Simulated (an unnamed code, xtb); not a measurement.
# Relative energy of two isomers of C3H9FGeSi

Structure I: `F[Si@@H]1C[CH2][GeH2][CH2]1`, a singlet. Structure II: `[CH3][Ge]1([F])[CH2][SiH2][CH2]1`, a singlet. Both are isolated molecules in the gas phase, relaxed with PBE-D3(BJ)/def2-SVP; each stands in its lowest conformer found.

Estimate E(II) − E(I) at the level CCSD(T)/def2-SVP + ΔMP2/def2-TZVPP.

Calculated at CCSD(T)/def2-SVP + ΔMP2/def2-TZVPP: E(II) − E(I) = +0.751 eV, so structure I lies lower.

The same difference at several levels:

```json
{"level": "GFN2-xTB", "geometry": "GFN2-xTB", "E(II) − E(I) (eV)": "+0.884", "departure from the last row (eV)": "+0.133", "job, with rough time for the two": "optimisation"}
{"level": "HF/STO-3G", "geometry": "GFN2-xTB", "E(II) − E(I) (eV)": "+1.078", "departure from the last row (eV)": "+0.326", "job, with rough time for the two": "single point, 0.56 s"}
{"level": "r2SCAN-D4/def2-SVP", "geometry": "GFN2-xTB", "E(II) − E(I) (eV)": "+0.787", "departure from the last row (eV)": "+0.036", "job, with rough time for the two": "single point, 5.3 s"}
{"level": "PBE-D3(BJ)/def2-SVP", "geometry": "PBE-D3(BJ)/def2-SVP", "E(II) − E(I) (eV)": "+0.679", "departure from the last row (eV)": "−0.072", "job, with rough time for the two": "optimisation, 49 s"}
{"level": "HF/def2-SVP", "geometry": "PBE-D3(BJ)/def2-SVP", "E(II) − E(I) (eV)": "+0.788", "departure from the last row (eV)": "+0.037", "job, with rough time for the two": "part of the CCSD(T) run"}
{"level": "MP2/def2-SVP", "geometry": "PBE-D3(BJ)/def2-SVP", "E(II) − E(I) (eV)": "+0.766", "departure from the last row (eV)": "+0.015", "job, with rough time for the two": "part of the CCSD(T) run"}
{"level": "CCSD(T)/def2-SVP", "geometry": "PBE-D3(BJ)/def2-SVP", "E(II) − E(I) (eV)": "+0.775", "departure from the last row (eV)": "+0.024", "job, with rough time for the two": "single point"}
{"level": "CCSD(T)/def2-SVP + ΔMP2/def2-TZVPP", "geometry": "PBE-D3(BJ)/def2-SVP", "E(II) − E(I) (eV)": "+0.751", "departure from the last row (eV)": "", "job, with rough time for the two": "single point, 2 min"}
```

As drawn, II has 1 C–Ge, 1 F–Ge, 1 C–H, 1 Si–H in place of 1 F–Si, 1 C–C, 2 Ge–H. Structure I has a 5-membered ring, II a 4-membered ring.

The levels shown agree on the order. The largest departure from CCSD(T)/def2-SVP + ΔMP2/def2-TZVPP is that of HF/STO-3G, 0.326 eV. The last row adds to CCSD(T) the change of the MP2 difference between the two basis sets, here −0.024 eV.

With thermal terms from frequencies at re-optimised GFN2-xTB minima (ideal gas, soft modes damped towards free rotors, one conformer each, 298.15 K, 1 atm): on the last row, ΔE + ΔZPE = +0.710, ΔH = +0.752, ΔG = +0.663 eV.

The correlated steps freeze 18 core orbitals; the filled d shell of Ge is correlated, in a basis made for valence electrons. Mirror images aren't counted in ΔG. Run with the unnamed code, xtb 6.7.1; the last row on 4 threads of Arm Neoverse V1 on a shared host.
